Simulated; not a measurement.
`O=C=C([SiH3])[SiH3]` + `NBO` → `NBO[SiH3]` + `O=C=C[SiH3]`  (ligand exchange at the Si–C bond)

Computed with an electronic-structure code on PBE0-D4/def2-TZVP structures; ΔE is electronic, products minus reactants. CCSD(T)/CBS adds triple-zeta CCSD(T) − MP2 to the extrapolated MP2 energy (def2 sets, frozen cores). This one scheme is used for every species. Functionals use def2-TZVPP. B3LYP here is the variant with VWN-RPA as its local correlation; programs differ in this. One conformer a species, not always the lowest.

| level | ΔE (kJ/mol) | difference from CCSD(T)/CBS |
| --- | --- | --- |
| PBE-D4 | -39.5 | 11.1 |
| PBE0-D4 | -42.6 | 8.0 |
| B3LYP-D4 | -53.4 | -2.8 |
| ωB97M-V | -51.8 | -1.2 |
| r2SCAN | -50.3 | 0.3 |
| PBE0 | -45.8 | 4.8 |
| HF/def2-TZVPP | -72.1 | -21.5 |
| MP2/def2-TZVPP | -46.7 | 3.9 |
| SCS-MP2/def2-TZVPP | -53.2 | -2.6 |
| CCSD/def2-TZVPP | -54.8 | -4.2 |
| CCSD(T)/def2-TZVPP | -50.8 | -0.2 |
| MP2/def2-QZVPP | -47.0 | 3.6 |
| SCS-MP2/def2-QZVPP | -53.4 | -2.8 |
| HF/CBS(def2) | -73.4 | -22.8 |
| MP2/CBS(def2) | -46.5 | 4.1 |
| CCSD/CBS(def2) | -54.6 | -4.0 |
| CCSD(T)/CBS | -50.6 | 0 |

Largest T1 diagnostic among the species: 0.016.

The D4 term adds +5.7 kJ/mol with B3LYP and +3.2 kJ/mol with PBE0; it sums over pairs of atoms, weighted by their polarisabilities, and B3LYP, whose exchange is more repulsive, gets the larger term. In def2-TZVPP, CCSD(T) changes the Hartree–Fock value by +21.3 kJ/mol (the triples alone add +4.0 kJ/mol) and MP2 changes it by +25.4 kJ/mol.

CCSD(T)/CBS has its own doubt, a few kJ/mol and more with outer-core shells, so smaller differences from it don't rank the levels.

Wall times of runs on species here (7 to 11 atoms): PBE-D4/def2-TZVPP single point (4 runs), 1.5 to 3 s each on 2 to 4 threads; B97M-V/def2-TZVPP single point (3 runs), 3.8 to 8 s each on 2 threads; MP2/def2-QZVPP single point (3 runs), 18 to 26 s each on 2 to 4 threads; PBE0-D4/def2-TZVP vibrational analysis (3 runs), 62 to 99 s each on 2 threads. They ran on AMD EPYC 7R13 or Arm Neoverse V1 (where recorded). Some hosts were shared with other jobs. The program was a development build.
